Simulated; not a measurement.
The numbers below are computed, except where a source is named.
All-electron atom: the fermium ion Fm2+ in [Rn] 5f12. Code: a radial shooting solver on a logarithmic mesh with Libxc functionals. Model: Dirac Kohn-Sham, BLYP, spin-unpolarised, spherical densities, finite nucleus; open shells fill j = l - 1/2 first; Fermi nuclear charge, rms radius 5.89 fm (estimated from 0.836 A^(1/3) + 0.57 fm). Some entries of the table are withheld. Estimate them.

| orbital | occ. | eigenvalue (hartree) | <1/r> (bohr^-1) |
|---|---|---|---|
| 1s1/2 | 2 | -5224.358 | 143.4 |
| 2s1/2 | 2 | -1008.489 | 37.03 |
| 2p1/2 | 2 | (1) | 37.10 |
| 2p3/2 | 4 | (2) | 25.12 |
| 3s1/2 | 2 | -261.4849 | 13.32 |
| 3p1/2 | 2 | -246.6866 | 13.26 |
| 3p3/2 | 4 | -196.1027 | 10.07 |
| 3d3/2 | 4 | (3) | 9.978 |
| 3d5/2 | 6 | (4) | 9.397 |
| 4s1/2 | 2 | -70.04464 | 5.717 |
| 4p1/2 | 2 | (5) | 5.614 |
| 4p3/2 | 4 | (6) | 4.524 |
| 4d3/2 | 4 | (7) | 4.351 |
| 4d5/2 | 6 | (8) | 4.146 |
| 4f5/2 | 6 | -21.60456 | 3.908 |
| 4f7/2 | 8 | -20.92750 | 3.831 |
| 5s1/2 | 2 | -16.45366 | 2.596 |
| 5p1/2 | 2 | -13.58874 | 2.486 |
| 5p3/2 | 4 | -10.03003 | 2.067 |
| 5d3/2 | 4 | -5.83284 | (9) |
| 5d5/2 | 6 | -5.30706 | (10) |
| 6s1/2 | 2 | -2.71857 | 1.074 |
| 6p1/2 | 2 | -1.86943 | 0.9509 |
| 6p3/2 | 4 | -1.32976 | 0.7664 |
| 5f5/2 | 6 | -0.74735 | (11) |
| 5f7/2 | 6 | -0.67521 | (12) |

Answer. 
(1) 2p1/2 eigenvalue (hartree): -976.9290
(2) 2p3/2 eigenvalue (hartree): -762.0370
(3) 3d3/2 eigenvalue (hartree): -172.7499
(4) 3d5/2 eigenvalue (hartree): -163.0293
(5) 4p1/2 eigenvalue (hartree): -63.12855
(6) 4p3/2 eigenvalue (hartree): -49.39737
(7) 4d3/2 eigenvalue (hartree): -38.45901
(8) 4d5/2 eigenvalue (hartree): -36.02119
(9) 5d3/2 <1/r> (bohr^-1): 1.847
(10) 5d5/2 <1/r> (bohr^-1): 1.764
(11) 5f5/2 <1/r> (bohr^-1): 1.231
(12) 5f7/2 <1/r> (bohr^-1): 1.188

The run behind this needed 0.2 s of wall time on one thread (processor not recorded).
